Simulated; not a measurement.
Ra+, configuration [Rn] 7s0.5 7p0.5 (fractional occupations, a model configuration).

Calculated with a radial shooting solver on a logarithmic mesh with Libxc functionals: Dirac Kohn-Sham, LDA (Slater exchange, Perdew-Wang correlation), spin-unpolarised, spherical densities, point nucleus; open shells are shared between the two j in proportion to 2j + 1.

Energy parts (hartree):
part                       energy
total                 -25037.1220
kinetic                30025.4300
electron-nucleus      -64064.0995
Hartree                 9430.0888
exchange-correlation    -428.5412

Orbitals (lengths in bohr, moments of r in powers of bohr; <r^-3> diverges for s and p1/2; r(max) is where P^2 peaks; r(90%) holds 90 % of the orbital's charge):
orbital,occ.,eigenvalue (hartree),<r^-3>,r(90%),r(max),<1/r>
1s1/2,2,-3820.137,-,0.0268,0.008776,113.7
2s1/2,2,-701.5536,-,0.0953,0.05189,28.47
2p1/2,2,-675.5564,-,0.0829,0.03743,28.38
2p3/2,4,-562.6081,30060,0.0957,0.04587,21.64
3s1/2,2,-174.1443,-,0.232,0.1462,10.39
3p1/2,2,-162.3468,-,0.224,0.1357,10.30
3p3/2,4,-136.6398,7310,0.248,0.1526,8.519
3d3/2,4,-117.6352,1295,0.223,0.1177,8.424
3d5/2,6,-112.3030,1022,0.229,0.1222,8.050
4s1/2,2,-42.85780,-,0.493,0.3265,4.444
4p1/2,2,-37.62498,-,0.498,0.3229,4.333
4p3/2,4,-31.07078,1877,0.548,0.3564,3.717
4d3/2,4,-22.64310,308.4,0.561,0.3451,3.533
4d5/2,6,-21.42605,237.0,0.577,0.3549,3.401
4f5/2,6,-10.38201,56.32,0.602,0.3055,3.112
4f7/2,8,-10.07939,52.99,0.610,0.3099,3.062
5s1/2,2,-9.10848,-,1.04,0.6891,1.932
5p1/2,2,-7.15874,-,1.10,0.7134,1.818
5p3/2,4,-5.71059,412.0,1.21,0.7867,1.591
5d3/2,4,-2.88804,52.97,1.44,0.8681,1.353
5d5/2,6,-2.68298,40.05,1.48,0.8938,1.304
6s1/2,2,-1.51862,-,2.39,1.517,0.7881
6p1/2,2,-1.00035,-,2.76,1.683,0.6848
6p3/2,4,-0.78796,58.31,3.13,1.892,0.5951
7s1/2,0.5,-0.30525,-,6.10,3.786,0.2962
7p1/2,0.166667,-0.20788,-,7.47,4.637,0.2402
7p3/2,0.333333,-0.18253,7.286,8.20,5.189,0.2167

The highest occupied level is 7p3/2 at -4.967 eV. The density falls to 0.001 e/bohr^3 at r = 4.76 bohr. Summed over all electrons, <r^2> = 85.75 bohr^2, which gives a Langevin (diamagnetic) susceptibility term of -67.9 x 10^-6 cm^3/mol.

Time and hardware: the calculation behind this took 0.22 s (wall time) on one thread (processor not recorded).
